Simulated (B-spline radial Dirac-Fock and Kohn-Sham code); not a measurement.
How the levels of neptunium move as electrons are removed

The computed values come from a B-spline atomic structure program: ΔSCF Dirac-Fock with Breit, self-energy and vacuum polarisation, finite nucleus, configuration average. Each ion is free and in its tabulated ground configuration. Electron correlation is not included.

Reference: Np⁵⁸⁺, [Ar] 3d10 4s2 4p5, with K (1s) 122075.0 eV, L1 (2s) 25814.3 eV, M2 (3p1/2) 8610.3 eV, M5 (3d5/2) 6894.9 eV, N1 (4s) 4287.6 eV. Shifts from it, in eV (a dash: the subshell is empty, belongs to an open shell averaged over j, or its hole state is left out as unreliable):

```tsv
ion	configuration	K (1s)	L1 (2s)	M2 (3p1/2)	M5 (3d5/2)	N1 (4s)
Np⁵⁹⁺	[Ar] 3d10 4s2 4p4	+123.8	+111.5	+98.2	+99.0	+73.3
Np⁶⁰⁺	[Ar] 3d10 4s2 4p3	+248.8	+223.8	–	+198.6	+147.0
Np⁶¹⁺	[Ar] 3d10 4s2 4p2	+375.0	+337.1	+296.6	+299.0	+221.1
Np⁶²⁺	[Ar] 3d10 4s2 4p1	+502.4	+451.4	+396.9	+400.1	+295.6
```
